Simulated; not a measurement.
Consider the redistribution: `CCBBO` + `CS[SiH3]` → `CCBS[SiH3]` + `CBO`.

Program: an electronic-structure code. Geometries: PBE0-D4/def2-TZVP. ΔE: electronic, gas phase. CBS: MP2 limit from def2 TZ/QZ plus the TZ coupled-cluster correction, frozen cores. DFT in def2-TZVPP. One conformer a species, not always the lowest.

(1) Is it downhill or uphill in electronic energy at CCSD(T)/CBS, and by how much? (An estimate is asked.)

(2) What do these levels give: PBE-D4, ωB97X-V, B2PLYP, r2SCAN, PBE0, HF/def2-TZVPP, MP2/def2-TZVPP, SCS-MP2/def2-TZVPP, CCSD/def2-TZVPP, CCSD(T)/def2-TZVPP, HF/def2-QZVPP, HF/CBS(def2)? (Best estimate.)

Largest T1 diagnostic among the species: 0.012.

## Answers

(1) Computed: Downhill: ΔE = -1.95 eV.

(2) The program gave: PBE-D4 -1.89, ωB97X-V -1.88, B2PLYP -1.95, r2SCAN -1.96, PBE0 -1.92, HF/def2-TZVPP -1.90, MP2/def2-TZVPP -2.06, SCS-MP2/def2-TZVPP -1.98, CCSD/def2-TZVPP -1.95, CCSD(T)/def2-TZVPP -1.97, HF/def2-QZVPP -1.89, HF/CBS(def2) -1.88 eV.

In def2-TZVPP, CCSD(T) changes the Hartree–Fock value by −0.08 eV (the triples alone add −0.02 eV) and MP2 changes it by −0.16 eV. From PBE to PBE0 (25 % exact exchange), in def2-TZVPP and without D4, ΔE moves by −0.03 eV.

Wall-clock times of runs on species here (8 to 14 atoms): PBE0-D4/def2-TZVPP single point (4 runs), 1.2 to 4.4 s each; CCSD(T)/def2-TZVPP single point (4 runs), 16 s to 15 min each. They ran on 2 to 4 threads of Arm Neoverse V1 or Arm Neoverse V2 (where recorded). Some hosts were shared, so the times are rough. The program was a development build.
